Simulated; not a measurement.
Reactions of AsGaH4 (`[GaH2][AsH2]`).

Program: an electronic-structure code. Geometries: PBE0-D4/def2-TZVP. ΔE: electronic, gas phase. CCSD(T)/CBS adds triple-zeta CCSD(T) − MP2 to the extrapolated MP2 energy (def2 sets, frozen cores). This one scheme is used for every species. DFT in def2-TZVPP. For As, Ga, Se outer-core shells are correlated without core-valence functions, which leaves a few kJ/mol of doubt a bond. Scalar relativity is left out up to krypton. One conformer a species, not always the lowest.

| reaction | ωB97M-V (kJ/mol) |
| --- | --- |
| `[GaH2][AsH2]` + `O[SiH3]` → `[SiH3]O[AsH2]` + `[GaH3]` | 89 |
| `[GaH2][AsH2]` + `[OH][GaH2]` → `[OH][GaH][GaH2]` + `[AsH3]` | 23 |
| `[GaH2][AsH2]` + CH₃SH → `CS[AsH2]` + `[GaH3]` | 47 |
| `[GaH2][AsH2]` + `CNC(O)F` → `CN[C](O)(F)[GaH2]` + `[AsH3]` | 99 |
| `[GaH2][AsH2]` + CH₃OH → `C[O][GaH2]` + `[AsH3]` | -5 |
| `[GaH2][AsH2]` + `NB1CS1` → `[GaH2][NH]B1CS1` + `[AsH3]` | 10 |
| `[GaH2][AsH2]` + `[SiH3]B1B[SiH2]1` → `[GaH2][B]1B[SiH2]1` + `[SiH3][AsH2]` | 16 |
| `[GaH2][AsH2]` + `C[SeH]` → `C[Se][AsH2]` + `[GaH3]` | 30 |
| `[GaH2][AsH2]` + H–F → `[F][GaH2]` + `[AsH3]` | -41 |

Problem. Give the CCSD(T)/CBS values in the same order. (Best estimate.)

Solution. Computed: 98, 22, 53, 101, -4, 5, 13, 34, -30 kJ/mol.

Largest T1 diagnostic: 0.015, for `[GaH2][B]1B[SiH2]1`.

Wall-clock times of runs on species here: PBE0-D4/def2-TZVP vibrational analysis (21 runs), 1.2 s to 4.7 min each. They ran on 2 to 4 threads of various AMD EPYC, Arm Neoverse and Intel Xeon processors (where recorded), plus one NVIDIA H100 GPU for 2 of the runs. Some shared hosts and GPUs; development build.
